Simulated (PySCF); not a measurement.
A PySCF script (with the pyscf-properties extension) for the NMR shieldings of SMILES [SiH3][SiH2][SiH2]C[SiH3], CH12Si4, on a PBE0-D3(BJ)/def2-SVP geometry:

```python
import basis_set_exchange as bse
import numpy as np
from pyscf import gto, dft
from pyscf.prop import nmr

atoms = """
Si    1.844630    0.912482    1.371945
C     1.718737   -0.805065    0.614648
Si    0.217290   -1.074234   -0.497879
Si   -1.784335   -0.454164    0.575200
Si   -2.204473    1.842647    0.337502
H     3.159903    1.106244    2.056610
H     1.694500    1.963336    0.318051
H     0.752975    1.097656    2.377313
H     1.681128   -1.543173    1.434228
H     2.629353   -1.018775    0.029286
H     0.355378   -0.245492   -1.738207
H     0.132242   -2.510304   -0.915494
H    -1.731866   -0.829009    2.025381
H    -2.926960   -1.193265   -0.052764
H    -2.188795    2.188011   -1.118163
H    -3.545306    2.196664    0.898622
H    -1.162030    2.657902    1.031108
"""
names = dict.fromkeys(["Si", "C", "H"], "pcSseg-1")
basis = {el: gto.basis.parse(bse.get_basis(n, elements=[el], fmt="nwchem")) for el, n in names.items()}
mol = gto.M(atom=atoms, basis=basis, charge=0, verbose=0)
mf = dft.RKS(mol, xc="PBE0")
mf.grids.level = 2
mf.grids.alignment = dft.numint.BLKSIZE   # the property module wants whole blocks of grid points
mf.conv_tol = 1e-9
mf.kernel()

calc = nmr.RKS(mf)   # GIAO
C = mf.mo_coeff
Co = C[:, mf.mo_occ > 0]
resp = mf.gen_response(singlet=True, hermi=2)
def vind(x):   # induced exchange potential for any number of trial vectors
    d = np.einsum("pi,xij,qj->xpq", C, 2 * x.reshape(-1, C.shape[1], Co.shape[1]), Co, optimize=True)
    return np.einsum("xpq,pi,qj->xij", resp(d - d.transpose(0, 2, 1)), C, Co, optimize=True).ravel()
mo1, _ = nmr.rhf.solve_mo1(calc, with_cphf=vind)
sigma = calc.kernel(mo1)
for i, s in enumerate(sigma):   # ppm
    print("%2d %-2s %9.2f" % (i, mol.atom_pure_symbol(i), np.trace(s) / 3))
```

**Question.** What are the results?

**Answer.** 
```
 0 Si    416.42
 1 C     200.03
 2 Si    416.74
 3 Si    470.05
 4 Si    451.68
 5 H      27.11
 6 H      27.45
 7 H      27.35
 8 H      31.49
 9 H      31.15
10 H      27.28
11 H      26.87
12 H      27.91
13 H      27.90
14 H      27.66
15 H      27.45
16 H      27.55
```

These numbers come from an equivalent density-fitted implementation of the same equations, which agrees with the script to about 0.01 ppm for H and up to a few tenths of a ppm for heavy atoms, so last digits may differ.

**Question.** Turn these shieldings into chemical shifts. Referencing at the same level of theory: TMS for ²⁹Si (σ = 351.99 ppm) and ¹³C (σ = 184.41 ppm) and ¹H (σ = 31.27 ppm).

**Answer.** Averaging equivalent atoms: Si 0: -64.4; Si 2: -64.8; Si 4: -99.7; Si 3: -118.1; C 1: -15.6; H 10/11: 4.19; H 5/6/7: 3.96; H 14/15/16: 3.71; H 12/13: 3.36; H 8/9: -0.05 ppm. 

Size and cost of the density-fitted run: 173 basis functions, 61 s wall time on 1 thread of an Intel Xeon, shared host; peak memory 0.85 GiB.
